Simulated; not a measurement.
Trial structure: Li3O, start arrangement: planar ring, atoms in the order Li-Li-O-Li.

```xyz
4

Li     1.5437     0.0000     0.0000
Li     0.0000     1.5437     0.0000
O     -1.5437     0.0000     0.0000
Li     0.0000    -1.5437     0.0000
```
Charge 0, spin multiplicity 2.

### Question
Does this structure survive relaxation with r2SCAN0/def2-TZVP, unrestricted as run, and what comes out?

### Answer
After 13 energy evaluations the energy has fallen by 444.4 kJ/mol and the atoms rearrange to a network that is planar, 6 bonds (3 Li with 3 neighbours, 1 O with 3 neighbours). Against the start: Newly counted as bonds: Li1–O3 (3.09 → 1.67 Å), Li2–Li4 (3.09 → 2.90 Å). The end point (D3h, within the tolerance of the relaxation): minimum.

Final geometry:
Bond lengths (Å): Li1–Li2 2.889, Li1–O3 1.669, Li1–Li4 2.889, Li2–O3 1.669, Li2–Li4 2.896, O3–Li4 1.669; angles (°): Li2–Li1–O3 30.1, Li2–Li1–Li4 60.2, O3–Li1–Li4 30.1, Li1–Li2–O3 30.1, Li1–Li2–Li4 59.9, O3–Li2–Li4 29.8, Li1–O3–Li2 119.8, Li1–O3–Li4 119.8, Li2–O3–Li4 120.3, Li1–Li4–Li2 59.9, Li1–Li4–O3 30.1, Li2–Li4–O3 29.8.

At the end point <S²> = 0.75. The multiplicity was held at 2; other spin states were not compared, and one may lie lower. Bonds are judged by distance (1.2 times the sum of covalent radii, 1.32 for bridging hydrogen, 1.5 where pieces are held stiffly; atoms across a flat four-ring of two O, N, S or halogen bridges, and doubly bridged s-block atoms, are not joined).
